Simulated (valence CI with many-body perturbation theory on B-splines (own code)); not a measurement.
## Rg6+: calculated level list

Calculated by valence CI with perturbative core correlation (CI+MBPT): five valence electrons over a frozen Dirac-Fock core [Rn] 5f14, radial functions for each j: 7 s, 7 p, 8 d, 6 f, 4 g, 1 h, with the one-electron correlation potential Σ1, the two-electron term Σ2, the three-electron term Σ3, Breit, model QED; selected CI, second order for the rest, scaled by the run's own slope (own B-spline code, finite nucleus).

No measured spectrum was set against this ion. As an estimate, terms of the open shell hold to 2 to 4 % of their energy, and close levels can change places; different configurations can be misplaced against each other by 1,000 to 8,000 cm⁻¹. Among the levels kept, up to 1400 cm⁻¹ of a level comes from second order outside the variational space, and about a tenth of that is noise between levels of different J, which matters for small intervals. Only levels of the ground parity were solved; by the run's estimate the other parity begins above the list, which can be wrong where configurations are misplaced. The start configuration was taken from a lighter ion of the sequence.

Levels 1 to 34 of 34, with energies above the lowest level, (6d3/2^4 6d5/2) J=5/2. "Leading %" is the weight of the configuration and term that name the level; weights of strongly mixed levels are sums over their largest components and can fall short, so below about 35 % the name and the second component can differ from the true leading terms, or belong to a minority configuration. In the jj column 3d3/2^4 stands for four electrons in 3d with j = 3/2. Lifetimes count E1, E2, E3, M1 and M2 decay at the calculated energies, and are blank where another channel may lead or the interval is too uncertain; long ones can be off by a factor of two.

```
No.  Configuration  Term     J  E (cm⁻¹)  Leading %  Second component      g  Lifetime               Leading jj
  1            6d⁵    ⁴P   5/2       0.0         30       26 % 6d⁵ ⁶S  1.483               6d3/2^4 6d5/2 (81 %)
  2            6d⁵    ⁶S   5/2     19825         36       24 % 6d⁵ ²F  1.282   3.30 ms   6d3/2^3 6d5/2^2 (74 %)
  3            6d⁵    ⁴G   7/2     30634         37       22 % 6d⁵ ⁴D  1.163   5.15 ms   6d3/2^3 6d5/2^2 (96 %)
  4            6d⁵    ⁴D   3/2     30800         42       32 % 6d⁵ ⁴P  1.249   2.04 ms   6d3/2^3 6d5/2^2 (91 %)
  5            6d⁵    ⁴G  11/2     33830         43       36 % 6d⁵ ²H  1.138             6d3/2^3 6d5/2^2 (94 %)
  6            6d⁵    ⁴P   1/2     33862         35       16 % 6d⁵ ²S  2.006    228 ms   6d3/2^3 6d5/2^2 (56 %)
  7            6d⁵    ⁴G   9/2     36210         41       22 % 6d⁵ ²G  1.153    316 ms   6d3/2^3 6d5/2^2 (89 %)
  8            6d⁵    ⁴D   5/2     36323         37       20 % 6d⁵ ²D  1.164   14.1 ms   6d3/2^3 6d5/2^2 (79 %)
  9            6d⁵    ²F   7/2     42626         34       27 % 6d⁵ ²G  1.092   49.7 ms   6d3/2^3 6d5/2^2 (88 %)
 10          6d⁴7s    ⁶D   1/2     48941         34     28 % 6d⁴7s ⁴P  2.285   6.84 ms        6d3/2^4 7s (50 %)
 11            6d⁵    ²D   5/2     49890         33       22 % 6d⁵ ⁴G  1.257   1.11 ms   6d3/2^2 6d5/2^3 (73 %)
 12            6d⁵    ²D   3/2     50476         53       20 % 6d⁵ ⁴F  0.812   8.09 ms   6d3/2^3 6d5/2^2 (65 %)
 13            6d⁵    ⁴D   7/2     55798         48       32 % 6d⁵ ⁴G  1.220   2.43 ms   6d3/2^2 6d5/2^3 (90 %)
 14            6d⁵    ⁴D   1/2     58723         55       18 % 6d⁵ ⁴P  0.843   2.10 ms   6d3/2^2 6d5/2^3 (80 %)
 15            6d⁵    ⁴G   9/2     58787         48       36 % 6d⁵ ²G  1.154   3.64 ms   6d3/2^2 6d5/2^3 (84 %)
 16            6d⁵    ²I  11/2     58822         53       42 % 6d⁵ ⁴G  1.078   3.19 ms   6d3/2^2 6d5/2^3 (94 %)
 17            6d⁵    ⁴P   3/2     60089         30       26 % 6d⁵ ⁴F  1.327   1.35 ms   6d3/2^2 6d5/2^3 (59 %)
 18            6d⁵    ²F   5/2     62453         42       20 % 6d⁵ ⁴D  0.987   2.15 ms   6d3/2^2 6d5/2^3 (84 %)
 19            6d⁵    ²I  13/2     64500         99                    1.077   14.1 ms   6d3/2^2 6d5/2^3 (99 %)
 20          6d⁴7s    ⁶D   3/2     65743         50       17 % 6d⁵ ⁴P  1.595   1.61 ms  6d3/2^3 6d5/2 7s (57 %)
 21            6d⁵    ²G   7/2     68317         46       36 % 6d⁵ ²F  1.023   5.63 ms   6d3/2^2 6d5/2^3 (84 %)
 22            6d⁵    ⁴F   5/2     69597         52       16 % 6d⁵ ²D  1.127   1.88 ms   6d3/2^2 6d5/2^3 (73 %)
 23            6d⁵    ²H   9/2     70037         49       44 % 6d⁵ ⁴F  1.119   1.34 ms   6d3/2^2 6d5/2^3 (94 %)
 24            6d⁵    ²S   1/2     73255         26       22 % 6d⁵ ⁴P  1.678   1.13 ms   6d3/2^2 6d5/2^3 (51 %)
 25            6d⁵    ²D   3/2     73817         80        5 % 6d⁵ ⁴P  0.855   3.36 ms   6d3/2^2 6d5/2^3 (60 %)
 26          6d⁴7s    ⁶D   5/2     74550         56       11 % 6d⁵ ⁴F  1.440   2.35 ms  6d3/2^3 6d5/2 7s (44 %)
 27            6d⁵    ²G   7/2     75405         40       26 % 6d⁵ ²F  1.043   2.74 ms   6d3/2^2 6d5/2^3 (79 %)
 28          6d⁴7s    ⁶D   7/2     78774         42     21 % 6d⁴7s ⁴F  1.324   3.57 ms  6d3/2^3 6d5/2 7s (68 %)
 29          6d⁴7s    ⁴F   9/2     78833         26     19 % 6d⁴7s ⁶D  1.230   2.48 ms  6d3/2^3 6d5/2 7s (63 %)
 30          6d⁴7s    ²P   1/2     82697         23     20 % 6d⁴7s ⁴D  1.410    886 μs  6d3/2^3 6d5/2 7s (46 %)
 31            6d⁵    ²G   9/2     85494         52       14 % 6d⁵ ⁴F  1.168   3.09 ms   6d3/2^2 6d5/2^3 (70 %)
 32            6d⁵    ⁴P   5/2     85614         33       21 % 6d⁵ ²F  1.283    619 μs     6d3/2 6d5/2^4 (77 %)
 33            6d⁵    ²D   3/2     87302         16     15 % 6d⁴7s ⁴D  1.025   1.49 ms  6d3/2^3 6d5/2 7s (53 %)
 34          6d⁴7s    ⁴H   7/2     88498         34     13 % 6d⁴7s ²G  0.990   2.09 ms  6d3/2^3 6d5/2 7s (64 %)
```

The ionisation energy to 6d⁴ ³P0 of the next ion comes out as 82.327 eV. All 34 levels together are meant to be complete up to 88865 cm⁻¹.

Run time: the calculation behind this took 4.4 min of wall time on one thread of Arm Neoverse V2. The host was shared with other jobs.
